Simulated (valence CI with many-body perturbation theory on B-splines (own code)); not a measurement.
**Mc CII: electric-dipole lines**

Level of theory: configuration interaction combined with many-body perturbation theory (CI+MBPT): four valence electrons over a frozen Dirac-Fock core [Ne], radial functions for each j: 11 s, 11 p, 9 d, 7 f, 5 g, 2 h, 1 i, with the one-electron correlation potential Σ1 (screened to all orders), the two-electron term Σ2, the three-electron term Σ3, Breit, model QED; selected single and double excitations, second order for the rest (own B-spline code, finite nucleus).

The last digits are not significant, and no measured levels were compared; by estimate large intervals hold to a few tenths of a per cent, small ones and those within an open d or f shell to about a per cent. The start configuration was taken from a lighter ion of the sequence.

Lines 51 to 100 of 245 in falling wavelength, among levels below 69825 × 10³ cm⁻¹, chosen from the strongest by gf and those to the six lowest levels. Wavelengths and rates use the calculated energies. Electric multipoles are in the length gauge, E1 and E2 with the static RPA response of the core. Weak lines are less certain than strong ones. Lines between different terms over intervals too small for the method are left out, as are lines whose strength nearly cancels. The highest levels of a list are the least certain.

Levels are named by their leading jj configuration (3d3/2^4 stands for four electrons in 3d with j = 3/2), which in mixed levels can hold well under half, so a name can repeat and another be missing. Letters in brackets count levels of one name in rising energy.

```
λ vac (nm)                           Upper                       Lower   A (s⁻¹)  log gf  Branch %
     1.219          (3s^2 3p3/2 3d5/2) J=2          (3s^2 3p3/2^2) J=2  2.66e+12   -0.53      77.8
     1.218          (3s^2 3d3/2 3d5/2) J=3      (3s^2 3p3/2 3d3/2) J=2  3.66e+12   -0.24       0.9
     1.218      (3s 3p1/2 3p3/2 3d5/2) J=0  (3s 3p1/2 3p3/2^2) J=1 [b]  3.82e+12   -1.07      31.6
     1.217  (3s 3p1/2 3p3/2 3d5/2) J=1 [a]      (3s 3p1/2 3p3/2^2) J=0  1.23e+12   -1.09      15.9
     1.211          (3s^2 3p1/2 3d5/2) J=2      (3s^2 3p1/2 3p3/2) J=2  4.82e+11   -1.28      11.2
     1.209  (3s 3p1/2 3p3/2 3d5/2) J=3 [b]      (3s 3p1/2 3p3/2^2) J=3  2.83e+12   -0.36      10.0
     1.208  (3s 3p1/2 3p3/2 3d5/2) J=2 [a]  (3s 3p1/2 3p3/2^2) J=2 [a]  2.60e+12   -0.55       9.0
     1.207          (3s 3p1/2^2 3d5/2) J=2      (3s 3p1/2^2 3p3/2) J=1  2.67e+12   -0.54      64.6
     1.205          (3s^2 3p1/2 3d5/2) J=3      (3s^2 3p1/2 3p3/2) J=2  3.75e+12   -0.24     100.0
     1.200  (3s 3p1/2 3p3/2 3d5/2) J=2 [d]  (3s 3p1/2 3p3/2^2) J=1 [b]  4.64e+12   -0.30       1.9
     1.200          (3s^2 3d3/2 3d5/2) J=2      (3s^2 3p3/2 3d3/2) J=2  1.53e+12   -0.78       0.4
     1.200          (3s^2 3p3/2 3d5/2) J=1          (3s^2 3p3/2^2) J=0  4.04e+12   -0.58      73.5
     1.199          (3s^2 3d3/2 3d5/2) J=2      (3s^2 3p3/2 3d3/2) J=1  2.76e+12   -0.53       0.7
     1.198  (3s 3p1/2 3p3/2 3d5/2) J=4 [b]      (3s 3p1/2 3p3/2^2) J=3  2.64e+12   -0.29      15.6
     1.196          (3s^2 3p1/2 3d5/2) J=2      (3s^2 3p1/2 3p3/2) J=1  3.82e+12   -0.39      88.7
     1.195  (3s 3p1/2 3p3/2 3d5/2) J=2 [c]  (3s 3p1/2 3p3/2^2) J=1 [a]  3.96e+12   -0.37       8.9
     1.195          (3s 3p1/2^2 3d5/2) J=3      (3s 3p1/2^2 3p3/2) J=2  3.60e+12   -0.27      95.5
     1.193          (3s^2 3d3/2 3d5/2) J=3      (3s^2 3p3/2 3d3/2) J=3  5.34e+11   -1.10       0.1
     1.192  (3s 3p1/2 3p3/2 3d5/2) J=1 [c]  (3s 3p1/2 3p3/2^2) J=1 [a]  2.66e+12   -0.77      10.6
     1.190  (3s 3p1/2 3p3/2 3d5/2) J=2 [b]      (3s 3p1/2 3p3/2^2) J=3  7.48e+11   -1.10       2.0
     1.190          (3s^2 3d3/2 3d5/2) J=1      (3s^2 3p3/2 3d3/2) J=0  2.09e+12   -0.88       0.6
     1.189  (3s 3p1/2 3p3/2 3d5/2) J=3 [a]  (3s 3p1/2 3p3/2^2) J=2 [a]  5.41e+12   -0.09      79.5
     1.189          (3s^2 3d3/2 3d5/2) J=1      (3s^2 3p3/2 3d3/2) J=1  1.91e+12   -0.92       0.5
     1.188  (3s 3p1/2 3p3/2 3d5/2) J=2 [c]  (3s 3p1/2 3p3/2^2) J=2 [b]  1.26e+12   -0.88       2.8
     1.187  (3s 3p1/2 3p3/2 3d5/2) J=1 [b]      (3s 3p1/2 3p3/2^2) J=0  2.33e+12   -0.83       3.6
     1.186  (3s 3p1/2 3p3/2 3d5/2) J=3 [d]  (3s 3p1/2 3p3/2^2) J=2 [b]  4.48e+12   -0.18       2.8
     1.183          (3s^2 3p3/2 3d5/2) J=3          (3s^2 3p3/2^2) J=2  6.94e+12    0.01      94.9
     1.178          (3s^2 3d3/2 3d5/2) J=4      (3s^2 3p3/2 3d3/2) J=3  3.87e+12   -0.14       1.2
     1.177  (3s 3p1/2 3p3/2 3d5/2) J=4 [c]      (3s 3p1/2 3p3/2^2) J=3  3.35e+12   -0.20       4.1
     1.170  (3s 3p1/2 3p3/2 3d5/2) J=3 [b]  (3s 3p1/2 3p3/2^2) J=2 [a]  3.90e+11   -1.25       1.4
     1.163          (3s 3p1/2^2 3d5/2) J=2      (3s 3p1/2^2 3p3/2) J=2  4.99e+11   -1.30      12.1
     1.142  (3s 3p1/2 3p3/2 3d5/2) J=3 [c]  (3s 3p1/2 3p3/2^2) J=2 [a]  5.87e+11   -1.10       0.4
    0.3957              (3s^2 3p3/2^2) J=2      (3s^2 3p1/2 3d3/2) J=2  3.02e+10   -3.45       3.4
    0.3941              (3s^2 3p3/2^2) J=2      (3s 3p1/2^2 3p3/2) J=1  3.10e+11   -2.44      34.6
    0.3897              (3s^2 3p3/2^2) J=0      (3s 3p1/2^2 3p3/2) J=1  3.21e+11   -3.14      42.9
    0.3893              (3s^2 3p3/2^2) J=2      (3s 3p1/2^2 3p3/2) J=2  1.20e+11   -2.86      13.4
    0.3282  (3s 3p1/2 3p3/2 3d3/2) J=2 [a]      (3s^2 3p1/2 3d3/2) J=2  4.50e+12   -1.44      42.0
    0.3276      (3s 3p1/2 3p3/2^2) J=2 [a]      (3s^2 3p1/2 3p3/2) J=2  3.47e+11   -2.55       0.8
    0.3274  (3s 3p1/2 3p3/2 3d5/2) J=2 [a]      (3s^2 3p1/2 3d5/2) J=2  2.52e+13   -0.69      86.6
    0.3271  (3s 3p1/2 3p3/2 3d3/2) J=1 [a]      (3s^2 3p1/2 3d3/2) J=2  2.77e+12   -1.87      44.5
    0.3271  (3s 3p1/2 3p3/2 3d3/2) J=2 [a]      (3s 3p1/2^2 3p3/2) J=1  5.11e+12   -1.39      47.6
    0.3265      (3s 3p1/2 3p3/2^2) J=2 [a]      (3s^2 3p1/2 3p3/2) J=1  4.44e+13   -0.45      98.5
    0.3263      (3s 3p1/2 3p3/2 3d3/2) J=0      (3s 3p1/2^2 3p3/2) J=1  2.24e+12   -2.45      90.5
    0.3263  (3s 3p1/2 3p3/2 3d3/2) J=3 [a]      (3s^2 3p1/2 3d3/2) J=2  3.58e+12   -1.40      48.4
    0.3263  (3s 3p1/2 3p3/2 3d3/2) J=2 [c]      (3s^2 3p1/2 3d3/2) J=1  2.29e+13   -0.74       6.4
    0.3260  (3s 3p1/2 3p3/2 3d3/2) J=1 [a]      (3s 3p1/2^2 3p3/2) J=1  1.31e+10   -4.20       0.2
    0.3250  (3s 3p1/2 3p3/2 3d5/2) J=3 [b]      (3s^2 3p1/2 3d5/2) J=3  2.37e+13   -0.58      83.6
    0.3249      (3s 3p1/2 3d3/2^2) J=2 [a]      (3s 3p1/2^2 3d3/2) J=2  9.33e+12   -1.13      89.7
    0.3246          (3s 3p1/2 3p3/2^2) J=3      (3s^2 3p1/2 3p3/2) J=2  3.24e+13   -0.45      99.0
    0.3242  (3s 3p1/2 3p3/2 3d5/2) J=4 [b]      (3s^2 3p1/2 3d5/2) J=3  1.38e+13   -0.71      81.3
```

Q: How does gf follow from A for the line at 1.177 nm?

A: gf = 1.4992 × (2J+1)_upper × A / σ², with σ = 8493664 cm⁻¹ and 2J+1 = 9: gf = 0.627.

Time and hardware: the run behind this needed 3.2 min (wall time) on one thread of Arm Neoverse V2. The host was shared, so the time is rough.
